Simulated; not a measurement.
Ds, 110 electrons, occupied as [Rn] 5f14 6d9 7s1 (a chosen configuration; the ground configuration is not known).

Calculated with a radial shooting solver on a logarithmic mesh with Libxc functionals: Dirac Kohn-Sham, B86b exchange with PBE correlation, spin-unpolarised, spherical densities, finite nucleus; open shells fill j = l - 1/2 first; Fermi nuclear charge, rms radius 6.05 fm (estimated from 0.836 A^(1/3) + 0.57 fm).

Energy parts (eV):
| part | energy |
|---|---|
| total | -1226266.55 |
| kinetic | 1715205.92 |
| electron-nucleus | -3363562.29 |
| Hartree | 440597.88 |
| exchange-correlation | -18508.05 |

Orbitals (lengths in bohr, moments of r in powers of bohr; r(90%) holds 90 % of the orbital's charge):
orbital,occ.,eigenvalue (eV),r(90%),<r^2>,<r>
1s1/2,2,-182203.7,0.0193,0.0001503,0.01017
2s1/2,2,-36681.23,0.0673,0.002141,0.04172
2p1/2,2,-35723.60,0.0569,0.001388,0.03253
2p3/2,4,-25937.80,0.0743,0.002537,0.04556
3s1/2,2,-9768.481,0.164,0.01411,0.1103
3p1/2,2,-9298.279,0.156,0.01234,0.1021
3p3/2,4,-6942.944,0.188,0.01831,0.1253
3d3/2,4,-6201.090,0.167,0.01342,0.1069
3d5/2,6,-5789.219,0.175,0.01495,0.1133
4s1/2,2,-2753.067,0.340,0.06355,0.2368
4p1/2,2,-2523.668,0.338,0.06174,0.2324
4p3/2,4,-1857.942,0.396,0.08597,0.2750
4d3/2,4,-1499.308,0.394,0.08190,0.2666
4d5/2,6,-1389.651,0.409,0.08887,0.2781
4f5/2,6,-918.4582,0.393,0.07669,0.2577
4f7/2,8,-886.4575,0.400,0.07977,0.2630
5s1/2,2,-694.0358,0.663,0.2481,0.4707
5p1/2,2,-592.6125,0.680,0.2582,0.4791
5p3/2,4,-405.3443,0.799,0.3571,0.5640
5d3/2,4,-257.2060,0.865,0.4076,0.5996
5d5/2,6,-230.4025,0.903,0.4436,0.6257
5f5/2,6,-57.7576,1.13,0.6486,0.7449
5f7/2,8,-52.4025,1.16,0.6823,0.7635
6s1/2,2,-116.8738,1.38,1.068,0.9785
6p1/2,2,-81.6443,1.50,1.240,1.052
6p3/2,4,-45.2009,1.87,1.897,1.299
6d3/2,4,-7.2213,2.84,4.007,1.842
6d5/2,5,-4.8271,3.20,4.968,2.036
7s1/2,1,-8.0023,3.93,8.054,2.659
7p1/2,0,-2.3019,5.71,15.85,3.662

The highest occupied level is 6d5/2 at -4.827 eV. The density falls to 0.001 e/bohr^3 at r = 4.45 bohr. Summed over all electrons, <r^2> = 80.05 bohr^2, which gives a Langevin (diamagnetic) susceptibility term of -63.4 x 10^-6 cm^3/mol.

Run time: the calculation behind this took 0.55 s (wall time) on one thread of Intel Xeon Platinum 8259CL. The host was shared with other jobs.
